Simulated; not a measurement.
Results of a calculation; reference values are marked as such.
Mo II, 41 electrons, occupied as [Kr] 4d5.

Code: a radial shooting solver on a logarithmic mesh with Libxc functionals. Model: Dirac Kohn-Sham, RPBE, spin-unpolarised, spherical densities, finite nucleus; open shells fill j = l - 1/2 first; Fermi nuclear charge, rms radius 4.4091 fm.

Energy parts (hartree):
part                       energy
total                 -4049.19058
kinetic                4198.61201
electron-nucleus      -9773.18886
Hartree                1649.23916
exchange-correlation   -123.85290

Orbitals (lengths in bohr, moments of r in powers of bohr; <r^-3> diverges for s and p1/2):
orbital  occ.  eigenvalue (hartree)  <r^-3>
1s1/2       2             -728.3852       -
2s1/2       2             -103.0555       -
2p1/2       2             -94.80962       -
2p3/2       4             -90.89407    2396
3s1/2       2             -17.74336       -
3p1/2       2             -14.60668       -
3p3/2       4             -13.96203   399.8
3d3/2       4              -8.42354   58.32
3d5/2       6              -8.30149   55.60
4s1/2       2              -2.60492       -
4p1/2       2              -1.71925       -
4p3/2       4              -1.62889   56.09
4d3/2       4              -0.38176   3.902
4d5/2       1              -0.37389   3.677
5s1/2       0              -0.35570       -
5p1/2       0              -0.22051       -
5p3/2       0              -0.21457   3.701

The highest occupied level is 4d5/2 at -10.174 eV. The electron density at the nucleus is 9.091e+04 e/bohr^3.

Run time: the calculation behind this took 0.18 s on one thread (processor not recorded).
